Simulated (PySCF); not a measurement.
# Finite-field polarisability of Si⁺ (silicon, charge +1)

[Ne] 3s2 3p1, 2P determinant. Computed with PySCF 2.14 in aug-cc-pCVTZ-DK with one added diffuse shell each of s, p, d, f type (9s8p6d4f, 91 functions), with the spin-free X2C one-electron Hamiltonian (Gaussian nucleus). Frozen: [Ne]. Energy changes in a uniform field (μhartree):

```csv
axis,F (au),HF,MP2,CCSD,CCSD(T)
x,0.0032,-97.655,-94.876,-93.561,-93.479
x,0.0064,-390.699,-379.594,-374.331,-374.003
y,0.0031,-98.682,-96.267,-94.285,-94.242
y,0.0062,-395.013,-385.357,-377.420,-377.248
```

By symmetry the remaining axis equals x.

Problem. Derive α along x at CCSD(T) from the two fields.

Solution. With ΔE = −αF²/2 − γF⁴/24, α = −(16 ΔE(F) − ΔE(2F))/(6F²) = 18.26 bohr³.

Problem. And the mean polarisability at each level?

Solution. The components xx, yy, zz at CCSD(T) are 18.26, 19.61, 18.26, the third axis being equal by symmetry to one of the two computed. Means: HF 19.56, MP2 19.03, CCSD 18.72, CCSD(T) 18.71 bohr³.
